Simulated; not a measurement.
`[SiH3]O[Si]O[SiH3]` and `CS[Si]O[SiH3]` differ in one atom or group.

PBE0-D4/def2-TZVP geometries, multiplicity 1. Each molecule was computed in one conformer, which needn't be the lowest.

```tsv
property	`[SiH3]O[Si]O[SiH3]`
LUMO energy (PBE/def2-TZVPP) / eV	-2.26
LUMO energy (B3LYP/def2-TZVPP) / eV	-1.60
ideal-gas entropy at 298 K and 1 bar (rigid rotor, harmonic PBE0-D4/def2-TZVP) / J/(mol·K)	408
HOMO energy (PBE/def2-TZVPP) / eV	-5.97
LUMO energy (PBE0/def2-TZVPP) / eV	-1.41
size of the dipole moment (ωB97M-V/def2-TZVPP) / D	0.08
```

**Question.** What does the change do to each property? (An estimate is asked.)

**Answer.** The program gave:
```tsv
property	`CS[Si]O[SiH3]`	shift
LUMO energy (PBE/def2-TZVPP) / eV	-2.39	-0.13
LUMO energy (B3LYP/def2-TZVPP) / eV	-1.78	-0.18
ideal-gas entropy at 298 K and 1 bar (rigid rotor, harmonic PBE0-D4/def2-TZVP) / J/(mol·K)	397	-11
HOMO energy (PBE/def2-TZVPP) / eV	-5.64	0.33
LUMO energy (PBE0/def2-TZVPP) / eV	-1.62	-0.21
size of the dipole moment (ωB97M-V/def2-TZVPP) / D	1.82	1.74
```

With PBE0 the HOMO rises by 0.38 eV and the LUMO falls by 0.21 eV, so the gap narrows by about 0.59 eV. PBE moves the HOMO by 0.33 eV and ωB97M-V by 0.49 eV. Dipoles are sizes alone; their direction can turn. Modes under 60 cm⁻¹, often nearly free rotors, make the harmonic entropy too high.

B3LYP here is the variant with VWN-RPA as its local correlation; programs differ in this.

Positive LUMOs are unbound, so they and the gaps depend on the basis.

Wall times of runs on species here (11 atoms): PBE0-D4/def2-TZVPP single point (2 runs), 2.7 to 2.9 s each; B97M-V/def2-TZVPP single point (2 runs), 5.5 to 6 s each; wB97M-V/def2-TZVPP single point (2 runs), 8.5 s each; PBE0-D4/def2-TZVP relaxation (2 runs), 27 to 46 s each; PBE0-D4/def2-TZVP vibrational analysis (2 runs), 2.1 to 2.5 min each. They ran on 4 threads of Intel Xeon Platinum 8488C. The hosts were shared with other jobs. The program was a development build.
